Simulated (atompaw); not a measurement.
# What one change does to a pseudopotential (Np, PAW (atompaw))

Np, PAW, made with atompaw 4.2.0.5 (PBE, scalar-relativistic). Core [Xe] 4f14 5d10, reference 5f4 6s2 6p6 6d1 7s1.75 7p0.25. Waves: 6s (bound); 7s (bound); 6p (bound); 7p (bound); 6d (bound); 6d channel at 1.15 Ry; 5f (bound); 5f channel at 0.05 Ry. Local part: troulliermartins scheme with l = 4 at 1 Ry, radius 2.20 bohr. Core correction: smooth core density matched at 2.10 bohr. Augmentation charge: sinc compensation charge, radius 2.55 bohr; PAW radius 3.00 bohr; waves and projectors: bloechl.

Change: core [Rn], valence charge 7; reference 5f3.5 6d1.5 7s2 7p0; waves now 7s (bound); 7s channel at 0.65 Ry; 7p (bound); 7p channel at 1 Ry; 6d (bound); 6d channel at 1.2 Ry; 5f (bound); 5f channel at 0.05 Ry; local potential troulliermartins scheme with l = 4 at 1 Ry, radius 2.85 bohr; core correction smooth core density matched at 1.85 bohr; augmentation sinc compensation charge, radius 2.85 bohr; PAW radius 3.00 bohr; waves and projectors: bloechl.

Cutoffs: the cutoffs (Ry, on a coarse ladder) from which the occupation-weighted sum of valence levels, in a spherical-Bessel basis at the reference potential, stays within 10 and 1 mRy of its value at 400 Ry; they do not see the model core or the augmentation charge, which bear on the density cutoff.

Task: What does the change do?

Result: The potential gets softer (55 Ry and 70 Ry → 30 Ry and 35 Ry); the bound ghosts move from s to p, s; the range in which the s phases agree widens (upper end 0.1 → 4.5); the range in which the p phases agree widens (upper end 0.8 → at the end of the scan). The shells moved into the core no longer need plane waves of their own. Several settings change at once here, so the effects cannot be laid on one of them.

| quantity | base | changed |
| --- | --- | --- |
| cutoff, loose | 55 Ry | 30 Ry |
| cutoff, tight | 70 Ry | 35 Ry |
| bound ghosts | s | s, p |
| s: phases at 3.02 bohr within 0.05 rad from the reference energy up to (Ry; the scan ends near 5) | 0.1 | 4.5 |
| p: phases at 3.02 bohr within 0.05 rad from the reference energy up to (Ry; the scan ends near 5) | 0.8 | to the end of the scan |
| d: phases at 3.02 bohr within 0.05 rad from the reference energy up to (Ry; the scan ends near 5) | 2.9 | 3.1 |
| f: phases at 3.02 bohr within 0.05 rad from the reference energy up to (Ry; the scan ends near 5) | 1.7 | 1.5 |
| lowest overlap eigenvalue by channel | s 0.09, p 0.22, d 0.37, f 1.00 | s 0.00, p 0.04, d 0.70, f 1.00 |

 A true bound ghost makes a file unfit for plane-wave use even where its test errors are small: the radial tests pick states by their node count and pass the ghost by. The cutoffs see the waves, projectors and local potential, not the compensation charge or the core.

Time and hardware: two timed runs behind this took 16 s of wall time each, on one thread (processor not recorded).
